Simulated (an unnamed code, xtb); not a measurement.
Zero-point energy: GFN2-xTB against PBE0 for 13 period-4 main-group species (kcal/mol; each level at its own relaxed geometries; xtb for GFN2-xTB; the unnamed code for the rest; where no basis is named, def2-TZVP; DFT functionals carry a dispersion term only where D3 is named).

| species | quantity | GFN2-xTB | PBE | PBE0 | GFN2-xTB − PBE0 |
|---|---|---|---|---|---|
| GaBr3, singlet | harmonic zero-point energy | 1.51 | 1.64 | 1.72 | -0.22 |
| GeCl(OH)3, singlet | harmonic zero-point energy | 24.31 | 25.61 | 26.71 | -2.39 |
| GeO(OH)2, singlet | harmonic zero-point energy | 17.57 | 18.66 | 19.53 | -1.96 |
| SiBr2, singlet | harmonic zero-point energy | 1.20 | 1.27 | 1.34 | -0.14 |
| GeH2(OH)2, singlet | harmonic zero-point energy | 24.77 | 26.26 | 27.31 | -2.54 |
| Ga(OH)3, singlet | harmonic zero-point energy | 22.91 | 24.64 | 25.68 | -2.76 |
| GeH2(SiH3)2, singlet | harmonic zero-point energy | 38.65 | 39.49 | 40.78 | -2.13 |
| C2H4Ge (SMILES C#[C][GeH3]), singlet | harmonic zero-point energy | 25.15 | 25.37 | 26.34 | -1.20 |
| C3H5Ga (SMILES [GaH2][CH]1C=C1), singlet | harmonic zero-point energy | 33.96 | 35.57 | 36.91 | -2.95 |
| C3H10Ge (SMILES C[CH](C)[GeH3]), singlet | harmonic zero-point energy | 71.53 | 70.82 | 73.06 | -1.53 |
| [GaBr2]+, singlet | harmonic zero-point energy | 0.95 | 1.23 | 1.28 | -0.34 |
| ClGe2H3, [Cl][Ge][GeH3] (Cs), singlet | harmonic zero-point energy | 13.48 | 14.23 | 14.86 | -1.38 |
| GaH(CH3)2, singlet | harmonic zero-point energy | 45.61 | 47.17 | 48.53 | -2.92 |

Over these rows GFN2-xTB lies above PBE0 in 0 and below it in 13. Mean signed difference -1.73 kcal/mol (median -1.96), mean absolute 1.73 kcal/mol. Range: -2.95 (C3H5Ga (SMILES [GaH2][CH]1C=C1), singlet) to -0.14 (SiBr2, singlet); the mean absolute value is 6.5 % of the mean PBE0 value.

PBE0 is itself an approximate functional, so these are differences between two approximations. How the rows were picked: each rests on the lowest structure that PBE0 found for a species, here main-group singlets alone, and only if it has the bonds drawn (isomer and cluster sets apart). 75 such values of this class stand on points that pass the checks (modes over 15 cm⁻¹, clear bonding, no singlet with degenerate open orbitals and, where defined, T1 under 0.022 for singlets or 0.03 for open shells and <S²> within 0.1 of the pure value); species with a large T1 in CCSD(T) are not taken. For 56 of them GFN2-xTB reaches like points (same bonds, angles within 12°, torsions within 30°, angle sums at three-coordinate atoms within 8°) that pass too; the other 19 are left out, so the spread may be understated. These 13, one a species, are a random draw from those not tabulated elsewhere. Differences are taken before rounding.

C3H5Ga (SMILES [GaH2][CH]1C=C1), singlet, C3H10Ge (SMILES C[CH](C)[GeH3]), singlet: The multiplicity was held at 1; other spin states were not compared, and one may lie lower.
